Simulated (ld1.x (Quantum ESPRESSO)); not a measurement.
## Bk (Z = 97): PAW pseudisation with LDA (PZ), fully relativistic reference atom.

The input file (ld1.x (Quantum ESPRESSO) 7.5):

```
&input
   title='Bk', zed=97., rel=2, dft='PZ', iswitch=3,
   config='[Rn] 5f8 6d0 7s0 7p0', rel_dist='average',
   nld=7, rlderiv=3.30, eminld=-8.0, emaxld=5.0, deld=0.04
 /
 &inputp
   pseudotype=3, lpaw=.true., tm=.true., lloc=-1, rcloc=2.40,
   nlcc=.true., new_core_ps=.true., rcore=1.05,
   which_augfun='BESSEL', rmatch_augfun=1.25,
   file_pseudopw='Bk.UPF', file_wfcaegen='ae.wfc', file_wfcncgen='nc.wfc', file_beta='beta', file_chi='chi', file_wfcusgen='us.wfc'
 /
8
6S  1  0   2.00   0.00  2.30  2.45  0.0
7S  2  0   0.00   0.00  2.30  2.45  0.0
6P  2  1   6.00   0.00  2.85  3.05  0.0
7P  3  1   0.00   0.00  2.85  3.05  0.0
6D  3  2   0.00   0.00  2.65  3.05  0.0
6D  3  2   0.00  -1.25  2.65  3.05  0.0
5F  4  3   8.00   0.00  1.25  1.35  0.0
5F  4  3   0.00  -0.45  1.25  1.35  0.0
 &test
   configts(1)='5f8 6s2 6p6 6d0 7s0 7p0'
 /
```

Command:

```bash
ld1.x < Bk.in > Bk.out
```

Output (shortened: banner, matrices, multipoles, cross overlaps and the repeated all-electron block are left out):

```
Program LD1 v.7.5
     --------------------------- All-electron run ----------------------------

     Bk
     dirac relativistic calculation

     atomic number is 97.00
     dft =PZ   lsd =0 sic =0 latt =0  beta=0.20 tr2=1.0E-14
     Exchange-correlation= PZ
                           (   1   1   0   0   0   0   0)
     mesh =1295 r(mesh) =  99.51307 a.u. xmin = -7.00 dx = 0.01250
     1 Ry =  13.60569312 eV, c = 137.03599908

     n l j   nl                  e(Ry)          e(Ha)          e(eV)
     Spin orbit split results
     1 0 0.5 1S 1( 2.00)     -9697.6531     -4848.8265   -131943.2917
     2 0 0.5 2S 1( 2.00)     -1850.1626      -925.0813    -25172.7452
     2 1 0.5 2P 1( 2.00)     -1786.7576      -893.3788    -24310.0756
     2 1 1.5 2P 1( 4.00)     -1419.4623      -709.7311    -19312.7678
     3 0 0.5 3S 1( 2.00)      -476.3607      -238.1804     -6481.2181
     3 1 0.5 3P 1( 2.00)      -447.6175      -223.8087     -6090.1462
     3 1 1.5 3P 1( 4.00)      -361.8078      -180.9039     -4922.6460
     4 0 0.5 4S 1( 2.00)      -126.5357       -63.2679     -1721.6060
     4 1 0.5 4P 1( 2.00)      -113.4141       -56.7070     -1543.0774
     4 1 1.5 4P 1( 4.00)       -90.4273       -45.2137     -1230.3263
     3 2 1.5 3D 1( 4.00)      -317.3894      -158.6947     -4318.3023
     3 2 2.5 3D 1( 6.00)      -300.5412      -150.2706     -4089.0712
     5 0 0.5 5S 1( 2.00)       -30.3842       -15.1921      -413.3984
     5 1 0.5 5P 1( 2.00)       -25.0817       -12.5409      -341.2542
     5 1 1.5 5P 1( 4.00)       -19.2552        -9.6276      -261.9806
     4 2 1.5 4D 1( 4.00)       -69.8844       -34.9422      -950.8257
     4 2 2.5 4D 1( 6.00)       -65.7442       -32.8721      -894.4950
     6 0 0.5 6S 1( 2.00)        -6.0528        -3.0264       -82.3531
     5 2 1.5 5D 1( 4.00)       -11.5484        -5.7742      -157.1246
     5 2 2.5 5D 1( 6.00)       -10.6808        -5.3404      -145.3202
     4 3 2.5 4F 1( 6.00)       -38.6585       -19.3293      -525.9760
     4 3 3.5 4F 1( 8.00)       -37.5317       -18.7659      -510.6450
     6 1 0.5 6P 1( 2.00)        -4.4683        -2.2342       -60.7943
     6 1 1.5 6P 1( 4.00)        -3.5044        -1.7522       -47.6802
     5 3 2.5 5F 1( 3.43)        -2.4012        -1.2006       -32.6705
     5 3 3.5 5F 1( 4.57)        -2.2849        -1.1424       -31.0875
     6 2 1.5 6D 1( 0.00)        -1.7707        -0.8854       -24.0917
     6 2 2.5 6D 1( 0.00)        -1.6937        -0.8468       -23.0435
     7 0 0.5 7S 1( 0.00)        -1.7416        -0.8708       -23.6955
     7 1 0.5 7P 1( 0.00)        -1.3557        -0.6779       -18.4455
     7 1 1.5 7P 1( 0.00)        -1.1808        -0.5904       -16.0655
     Averaged results
     1 0     1S 1( 2.00)     -9697.6531     -4848.8265   -131943.2917
     2 0     2S 1( 2.00)     -1850.1626      -925.0813    -25172.7452
     2 1     2P 1( 6.00)     -1541.8940      -770.9470    -20978.5371
     3 0     3S 1( 2.00)      -476.3607      -238.1804     -6481.2181
     3 1     3P 1( 6.00)      -390.4110      -195.2055     -5311.8127
     4 0     4S 1( 2.00)      -126.5357       -63.2679     -1721.6060
     4 1     4P 1( 6.00)       -98.0896       -49.0448     -1334.5767
     3 2     3D 1(10.00)      -307.2805      -153.6402     -4180.7637
     5 0     5S 1( 2.00)       -30.3842       -15.1921      -413.3984
     5 1     5P 1( 6.00)       -21.1974       -10.5987      -288.4051
     4 2     4D 1(10.00)       -67.4003       -33.7001      -917.0273
     6 0     6S 1( 2.00)        -6.0528        -3.0264       -82.3531
     5 2     5D 1(10.00)       -11.0279        -5.5139      -150.0420
     4 3     4F 1(14.00)       -38.0146       -19.0073      -517.2154
     6 1     6P 1( 6.00)        -3.8257        -1.9129       -52.0516
     5 3     5F 1( 8.00)        -2.3348        -1.1674       -31.7659
     6 2     6D 1( 0.00)        -1.7245        -0.8622       -23.4628
     7 0     7S 1( 0.00)        -1.7416        -0.8708       -23.6955
     7 1     7P 1( 0.00)        -1.2391        -0.6196       -16.8588

     final scf error:  1.5E-15 reached in  33 iterations

     Etot =  -64423.348211 Ry,  -32211.674105 Ha, -876524.305709 eV

     Ekin =   81675.177745 Ry,   40837.588872 Ha, 1111247.404163 eV
     Encl = -168718.893566 Ry,  -84359.446783 Ha,-2295537.489906 eV
     Eh   =   23645.014470 Ry,   11822.507235 Ha,  321706.810767 eV
     Exc  =   -1024.646860 Ry,    -512.323430 Ha,  -13941.030732 eV

     normalization and overlap integrals

     s(1S/1S) =  1.000000  <r> =   0.0126  <r2> =    0.0002  r(max) =   0.0074
     s(2S/2S) =  1.000000  <r> =   0.0520  <r2> =    0.0033  r(max) =   0.0445
     s(2P/2P) =  1.000000  <r> =   0.0418  <r2> =    0.0022  r(max) =   0.0322
     s(2P/2P) =  1.000000  <r> =   0.0527  <r2> =    0.0034  r(max) =   0.0408
     s(3S/3S) =  1.000000  <r> =   0.1357  <r2> =    0.0212  r(max) =   0.1272
     s(3P/3P) =  1.000000  <r> =   0.1271  <r2> =    0.0190  r(max) =   0.1165
     s(3P/3P) =  1.000000  <r> =   0.1467  <r2> =    0.0250  r(max) =   0.1354
     s(4S/4S) =  1.000000  <r> =   0.2935  <r2> =    0.0974  r(max) =   0.2795
     s(4P/4P) =  1.000000  <r> =   0.2910  <r2> =    0.0966  r(max) =   0.2760
     s(4P/4P) =  1.000000  <r> =   0.3290  <r2> =    0.1230  r(max) =   0.3128
     s(3D/3D) =  1.000000  <r> =   0.1261  <r2> =    0.0187  r(max) =   0.1041
     s(3D/3D) =  1.000000  <r> =   0.1318  <r2> =    0.0203  r(max) =   0.1095
     s(5S/5S) =  1.000000  <r> =   0.6008  <r2> =    0.4039  r(max) =   0.5771
     s(5P/5P) =  1.000000  <r> =   0.6210  <r2> =    0.4334  r(max) =   0.5844
     s(5P/5P) =  1.000000  <r> =   0.7017  <r2> =    0.5529  r(max) =   0.6622
     s(4D/4D) =  1.000000  <r> =   0.3235  <r2> =    0.1206  r(max) =   0.3013
     s(4D/4D) =  1.000000  <r> =   0.3346  <r2> =    0.1288  r(max) =   0.3089
     s(6S/6S) =  1.000000  <r> =   1.3145  <r2> =    1.9292  r(max) =   1.2066
     s(5D/5D) =  1.000000  <r> =   0.7726  <r2> =    0.6780  r(max) =   0.7049
     s(5D/5D) =  1.000000  <r> =   0.8004  <r2> =    0.7278  r(max) =   0.7318
     s(4F/4F) =  1.000000  <r> =   0.3190  <r2> =    0.1186  r(max) =   0.2593
     s(4F/4F) =  1.000000  <r> =   0.3244  <r2> =    0.1224  r(max) =   0.2626
     s(6P/6P) =  1.000000  <r> =   1.4562  <r2> =    2.3793  r(max) =   1.3006
     s(6P/6P) =  1.000000  <r> =   1.6919  <r2> =    3.2092  r(max) =   1.5110
     s(5F/5F) =  1.000000  <r> =   1.1476  <r2> =    1.5919  r(max) =   0.8828
     s(5F/5F) =  1.000000  <r> =   1.1798  <r2> =    1.6865  r(max) =   0.9051
     s(6D/6D) =  1.000000  <r> =   2.3112  <r2> =    6.0549  r(max) =   1.9646
     s(6D/6D) =  1.000000  <r> =   2.4024  <r2> =    6.5343  r(max) =   2.0653
     s(7S/7S) =  1.000000  <r> =   3.0096  <r2> =   10.0463  r(max) =   2.7879
     s(7P/7P) =  1.000000  <r> =   3.4552  <r2> =   13.2801  r(max) =   3.1988
     s(7P/7P) =  1.000000  <r> =   3.8846  <r2> =   16.7935  r(max) =   3.6248

     ------------------------ End of All-electron run ------------------------

     --------------------- Generating PAW atomic setup --------------------

      Generating local potential from pseudized AE potential:
      Matching radius rcloc =   2.4000

      Local pseudo, rcloc= 2.400 Estimated cut-off energy=     4.01 Ry

      Computing core charge for nlcc:

       r > 1.05 : true rho core
      Core charge pseudized with two Bessel functions
      Integrated core pseudo-charge :  26.78

     Fully relativistic calculation: |psi|^2

     Wfc 6S LC norm =  0.99962913 SC norm =  0.00037087 missing  0.00000000
     Speed at rcutus      0.363 a.u.,  v/c =  0.002651,  (v/c)^2 = -0.00000703

     Wfc 7S LC norm =  0.99992310 SC norm =  0.00007494 missing  0.00000196
     Speed at rcutus      0.788 a.u.,  v/c =  0.005751,  (v/c)^2 =  0.00003307

     Wfc 6P LC norm =  0.99970010 SC norm =  0.00029989 missing  0.00000001
     Speed at rcutus      0.183 a.u.,  v/c =  0.001337,  (v/c)^2 = -0.00000179

     Wfc 6P LC norm =  0.99977861 SC norm =  0.00022129 missing  0.00000011
     Speed at rcutus      0.247 a.u.,  v/c =  0.001804,  (v/c)^2 = -0.00000325

     Wfc 7P LC norm =  0.99993939 SC norm =  0.00006016 missing  0.00000044
     Speed at rcutus      0.631 a.u.,  v/c =  0.004606,  (v/c)^2 =  0.00002121

     Wfc 7P LC norm =  0.99994934 SC norm =  0.00004651 missing  0.00000415
     Speed at rcutus      0.592 a.u.,  v/c =  0.004318,  (v/c)^2 =  0.00001865

     Wfc 6D LC norm =  0.99988742 SC norm =  0.00011248 missing  0.00000010
     Speed at rcutus      0.363 a.u.,  v/c =  0.002647,  (v/c)^2 =  0.00000700

     Wfc 6D LC norm =  0.99989610 SC norm =  0.00010212 missing  0.00000178
     Speed at rcutus      0.408 a.u.,  v/c =  0.002981,  (v/c)^2 =  0.00000889

     Wfc 5F LC norm =  0.99954178 SC norm =  0.00045821 missing  0.00000000
     Speed at rcutus      1.941 a.u.,  v/c =  0.014168,  (v/c)^2 =  0.00020072

     Wfc 5F LC norm =  0.99956325 SC norm =  0.00043669 missing  0.00000007
     Speed at rcutus      1.985 a.u.,  v/c =  0.014486,  (v/c)^2 =  0.00020985
      Wfc-us  6S rcutus= 2.460  Estimated cut-off energy=     9.64 Ry
      Wfc-us  7S rcutus= 2.460  Estimated cut-off energy=    19.75 Ry
      Wfc-us  6P rcutus= 3.081  Estimated cut-off energy=     9.67 Ry
      Wfc-us  6P rcutus= 3.081  Estimated cut-off energy=     9.39 Ry
      Wfc-us  7P rcutus= 3.081  Estimated cut-off energy=     7.78 Ry
      Wfc-us  7P rcutus= 3.081  Estimated cut-off energy=     7.32 Ry
      Wfc-us  6D rcutus= 3.081  Estimated cut-off energy=    12.53 Ry
      Wfc-us  6D rcutus= 3.081  Estimated cut-off energy=    12.46 Ry
      Wfc-us  6D rcutus= 3.081  Estimated cut-off energy=    17.02 Ry
      Wfc-us  6D rcutus= 3.081  Estimated cut-off energy=    15.42 Ry
      Wfc-us  5F rcutus= 1.350  Estimated cut-off energy=    86.57 Ry
      Wfc-us  5F rcutus= 1.350  Estimated cut-off energy=    86.38 Ry
      Wfc-us  5F rcutus= 1.350  Estimated cut-off energy=   100.93 Ry
      Wfc-us  5F rcutus= 1.350  Estimated cut-off energy=    98.31 Ry

     Required augmentation: BESSEL   radius:    1.250000
     Suggested rho cutoff for augmentation:  98.52 Ry

     Estimated PAW energy =-1209.705387 Ryd

     ------------------- End of pseudopotential generation -------------------

     Computing logarithmic derivative in   3.30045

       Warning: n=3, l=1 expected 1 nodes, found 0
       Setting wfc to zero for this iteration
       (This warning will only be printed once per wavefunction)

       Zero norm: self consistency problem; state:  9 (l=  1, j=0.5)
     Computing logarithmic derivative in   3.30045
     Computing the partial wave expansion
     R is outside the sphere for l=    0 j= 0.50
     R is outside the sphere for l=    0 j= 0.50
     R is outside the sphere for l=    1 j= 0.50
     R is outside the sphere for l=    1 j= 0.50
     R is outside the sphere for l=    1 j= 1.50
     R is outside the sphere for l=    1 j= 1.50
     R is outside the sphere for l=    2 j= 1.50
     R is outside the sphere for l=    2 j= 1.50
     R is outside the sphere for l=    2 j= 2.50
     R is outside the sphere for l=    2 j= 2.50
     R is outside the sphere for l=    3 j= 2.50
     R is outside the sphere for l=    3 j= 2.50
     R is outside the sphere for l=    3 j= 3.50
     R is outside the sphere for l=    3 j= 3.50

     ---------------------- Testing the pseudopotential ----------------------

     Bk
     dirac relativistic calculation

     atomic number is 97.00   valence charge is 19.00
     dft = SLA  PZ   NOGX NOGC   lsd =0 sic =0 latt =0  beta=0.20 tr2=1.0E-14
     mesh =1295 r(mesh) =  99.51307 xmin = -7.00 dx = 0.01250

     n l  j  nl             e AE (Ry)       e PS (Ry)    De AE-PS (Ry)
     4 3 2.5 5F   1( 3.43)       -2.40124       -2.40124        0.00000
     4 3 3.5 5F   1( 4.57)       -2.28489       -2.28489        0.00000
     1 0 0.5 6S   1( 2.00)       -6.05284       -6.05284        0.00000
     2 1 0.5 6P   1( 2.00)       -4.46830       -4.46830        0.00000
     2 1 1.5 6P   1( 4.00)       -3.50443       -3.50443        0.00000
     3 2 1.5 6D   1( 0.00)       -1.77071       -1.77071        0.00000
     3 2 2.5 6D   1( 0.00)       -1.69366       -1.69366        0.00000
     2 0 0.5 7S   1( 0.00)       -1.74159       -1.74159        0.00000
     3 1 0.5 7P   1( 0.00)       -1.35572       -1.35572        0.00000
     3 1 1.5 7P   1( 0.00)       -1.18079       -1.18079        0.00000

     eps = 6.7E-17  iter =  4

     Etot =  -64423.348211 Ry,  -32211.674105 Ha, -876524.305709 eV
     Etotps = -1209.705388 Ry,    -604.852694 Ha,  -16458.880281 eV

     Ekin =     460.051615 Ry,     230.025807 Ha,    6259.321094 eV
     Encl =    -815.887575 Ry,    -407.943787 Ha,  -11100.715962 eV
     Ehrt =     170.777429 Ry,      85.388714 Ha,    2323.545291 eV
     Ecxc =   -1024.646858 Ry,    -512.323429 Ha,  -13941.030704 eV
     (Ecc =     -82.168930 Ry,     -41.084465 Ha,   -1117.965247 eV)

     ---------------------- End of pseudopotential test ----------------------
```

Generation and configuration tests took about 4.1 s on one core of a shared server CPU.
